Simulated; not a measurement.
Harmonic frequencies (cm⁻¹) at PBE0-D4/def2-TZVP from the program: 114, 140, 170, 224, 246, 253, 511, 551, 574, 670, 756, 813, 862, 903, 934, 940, 941, 944, 948, 1047, 1089, 1147, 1344, 1656, 2201, 2208, 2213, 2216, 2224, 2233, 3037, 3506, 3590.

Each molecule was computed in one conformer, which needn't be the lowest.

(1) Which molecule is it?
A. `N[SiH2]C[SiH3]`
B. `C[SiH2][SiH2]N`
C. `CN([SiH3])[SiH3]`
D. `NC([SiH3])[SiH3]`

Results:

(1) D.

Wall-clock times of runs on species here: PBE0-D4/def2-TZVP vibrational analysis (4 runs), 82 s to 2.7 min each. They ran on 4 threads of various AMD EPYC, Arm Neoverse and Intel Xeon processors. Shared hosts; development build.
